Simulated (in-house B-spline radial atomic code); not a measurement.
Spin-orbit splittings of orbital energies (j = l + 1/2 less j = l - 1/2) and ratios of mean radii (lower j over upper j) along the 62-electron series, configuration [Kr] 4d10 4f14 5s2. Computed with a B-spline radial code for spherical atoms: Dirac-Hartree-Fock, average of the configuration, finite nuclei.

```csv
ion,Z,splitting of 4d (eV),radius ratio of 4d,splitting of 4f (eV),radius ratio of 4f,splitting of 3p (eV),radius ratio of 3p
Hg18+,80,20.504,0.97674,4.4923,0.98811,438.66,0.91569
Tl19+,81,22.02,0.97637,4.9271,0.98802,466.84,0.91331
Pb20+,82,23.623,0.976,5.3903,0.98791,496.54,0.91088
Bi21+,83,25.316,0.97561,5.8829,0.98778,527.83,0.90841
Po22+,84,27.102,0.97521,6.406,0.98764,560.8,0.90589
At23+,85,28.984,0.9748,6.9608,0.98748,595.52,0.90331
Rn24+,86,30.966,0.97437,7.5486,0.98731,632.07,0.90069
Fr25+,87,33.051,0.97394,8.1705,0.98713,670.56,0.898
Ra26+,88,35.242,0.9735,8.8277,0.98694,711.06,0.89527
Ac27+,89,37.544,0.97304,9.5216,0.98673,753.69,0.89247
Th28+,90,39.959,0.97258,10.253,0.98652,798.52,0.88962
Pa29+,91,42.492,0.9721,11.024,0.9863,845.72,0.8867
U30+,92,45.146,0.97162,11.836,0.98607,895.32,0.88373
```

Q: With what power of Z does the column «splitting of 4f (eV)» change over this range?

A: A fit of the logarithm of its size against log Z from Z = 80 to 92 has slope 6.92. An unscreened hydrogenic electron would give 4 at low Z; screening and relativity both raise the apparent power.

Timing: 13 timed runs behind this took 0.61 to 1.7 s of wall time each (median 1 s), on one thread (processor not recorded).
